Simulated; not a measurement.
Task: Coulomb parameter of the 5f shell of the mendelevium ion Md3+ in the model configuration [Rn] 5f10.5 7s1.5, as a second difference U = [E(n + 0.25) + E(n - 0.25) - 2 E(n)] / (0.25)^2 with all orbitals relaxed. "Bare": the charge of the atom changes with n. "Screened": the 7s shell takes up the change at fixed total charge, which measures U(5f,5f) + U(7s,7s) - 2 U(5f,7s). Calculated with a radial shooting solver on a logarithmic mesh with Libxc functionals: Dirac Kohn-Sham, BLYP, spin-unpolarised, spherical densities, point nucleus; open shells are shared between the two j in proportion to 2j + 1. Estimate both.

Result: U(bare) = 17.006 eV, U(screened by 7s) = 5.456 eV.

Cost: 5 timed runs behind this took 0.23 to 0.24 s of wall time each (median 0.24 s), on one thread (processor not recorded).
